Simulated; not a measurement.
Calculated with an electronic-structure code (gas phase, PBE0-D4/def2-TZVP geometries, no zero-point term in ΔE). CCSD(T)/CBS adds triple-zeta CCSD(T) − MP2 to the extrapolated MP2 energy (def2 sets, frozen cores). This one scheme is used for every species. Functionals use def2-TZVPP. B3LYP here is the variant with VWN-RPA as its local correlation; programs differ in this. One conformer a species, not always the lowest. Close contacts that the SMILES don't draw, and that count in the energies: Cl···B 2.14 Å in `S[SiH2]BCCl`.

`S[SiH2]BCCl` + NH₃ → `N[SiH2]S` + `BCCl`  (cleavage of the Si–B bond)

(1) Is it downhill or uphill in electronic energy at CCSD(T)/CBS, and by how much? (Estimate.)

(2) What do these levels give: PBE-D4, PBE0-D4, B2PLYP, r2SCAN, B3LYP, MP2/def2-TZVPP, CCSD/def2-TZVPP, CCSD(T)/def2-TZVPP, HF/def2-QZVPP, MP2/def2-QZVPP, HF/CBS(def2), MP2/CBS(def2)? (An estimate is asked.)

Largest T1 diagnostic among the species: 0.012.

## Answers

(1) The calculation gave: Downhill: ΔE = -0.50 eV.

(2) The program gave: PBE-D4 -0.27, PBE0-D4 -0.38, B2PLYP -0.62, r2SCAN -0.47, B3LYP -0.67, MP2/def2-TZVPP -0.49, CCSD/def2-TZVPP -0.58, CCSD(T)/def2-TZVPP -0.48, HF/def2-QZVPP -1.05, MP2/def2-QZVPP -0.51, HF/CBS(def2) -1.05, MP2/CBS(def2) -0.51 eV.

The D4 term adds +0.12 eV with B3LYP and +0.07 eV with PBE0; it sums over pairs of atoms, weighted by their polarisabilities, and B3LYP, whose exchange is more repulsive, gets the larger term. In def2-TZVPP, CCSD(T) changes the Hartree–Fock value by +0.55 eV (the triples alone add +0.10 eV) and MP2 changes it by +0.54 eV. From PBE to PBE0 (25 % exact exchange), in def2-TZVPP and without D4, ΔE moves by −0.10 eV.

Wall-clock times of runs on species here (4 to 11 atoms): PBE-D4/def2-TZVPP single point (4 runs), 1.1 to 3.4 s each on 2 to 4 threads; CCSD(T)/def2-QZVPP single point, 10 s on 2 threads; CCSD(T)/def2-TZVPP single point (4 runs), 1.6 s to 3.3 min each on 2 to 4 threads; PBE0-D4/def2-TZVP vibrational analysis (3 runs), 7.5 to 75 s each on 2 threads. They ran on AMD EPYC 7R13 or Arm Neoverse V1. The hosts were shared, so the times are rough. The program was a development build.
